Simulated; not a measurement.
All-electron atom: the protactinium ion Pa73+ in [Ar].

Calculated with a radial shooting solver on a logarithmic mesh with Libxc functionals: scalar-relativistic Kohn-Sham, exchange-only LDA, spin-polarised, spherical densities, point nucleus.

Energy parts (hartree):
total: -20740.9116
kinetic: 25272.2691
electron-nucleus: -47722.7521
Hartree: 1925.7099
exchange: -216.1384

Orbitals (lengths in bohr, moments of r in powers of bohr; r(90%) holds 90 % of the orbital's charge):
orbital,occ.,eigenvalue (hartree),<r^2>,<r^4>,r(90%)
1s,2,-4381.922,0.0002696,2.070e-07,0.0256
2s,2,-997.4512,0.003973,0.00002745,0.0901
2p,6,-869.6106,0.003514,0.00002438,0.0875
3s,2,-391.3645,0.02303,0.0007822,0.207
3p,6,-354.6847,0.02377,0.0008600,0.213

The highest occupied level is 3p at -9651.5 eV. Summed over all electrons, <r^2> = 0.2182 bohr^2, which gives a Langevin (diamagnetic) susceptibility term of -0.173 x 10^-6 cm^3/mol.

The calculation behind this needed 0.12 s (wall time) on one thread (processor not recorded).
